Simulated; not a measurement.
Lr LXXXVIII, 16 electrons, occupied as [Ne] 3s2 3p4.

All-electron calculation, non-relativistic Kohn-Sham, LDA (Slater exchange, Perdew-Wang correlation), spin-unpolarised, spherical densities, point nucleus; relativity is left out, which matters for an element this heavy. Program: a radial shooting solver on a logarithmic mesh with Libxc functionals.

Energy parts (eV):
| part | energy |
|---|---|
| total | -631716.31 |
| kinetic | 631667.35 |
| electron-nucleus | -1304116.91 |
| Hartree | 46217.48 |
| exchange-correlation | -5484.23 |

Orbitals (lengths in bohr, moments of r in powers of bohr):
\begin{tabular}{lrrrrr}
orbital & occ. & eigenvalue (eV) & <r> & <r^2> & <r^4> \\ \hline
1s & 2 & -135294.6 & 0.01467 & 0.0002874 & 2.077e-07 \\
2s & 2 & -30527.68 & 0.06050 & 0.004278 & 0.00003023 \\
2p & 6 & -29982.73 & 0.05092 & 0.003125 & 0.00001849 \\
3s & 2 & -12770.05 & 0.1408 & 0.02252 & 0.0007308 \\
3p & 4 & -12557.40 & 0.1321 & 0.02010 & 0.0006046 \\
\end{tabular}

The highest occupied level is 3p at -12557.4 eV. The density falls to 0.001 e/bohr^3 at r = 0.43 bohr. The electron density at the nucleus is 7.892e+05 e/bohr^3. Virial ratio -V/T = 2.00008. For comparison, the ionisation energy in NIST's Atomic Spectra Database is 13090 eV (theoretical). In exact Kohn-Sham theory the highest level is minus the ionisation energy, but local and semilocal functionals leave it too shallow, through self-interaction and a potential that decays too fast; potentials with the right tail come closer. Summed over all electrons, <r^2> = 0.1533 bohr^2, which gives a Langevin (diamagnetic) susceptibility term of -0.121 x 10^-6 cm^3/mol.

Beside tabulated values, note that spin-unpolarised runs miss the spin-polarisation part of the exchange energy of open shells.

Time and hardware: the calculation behind this needed 0.04 s (wall time) on one thread (processor not recorded).
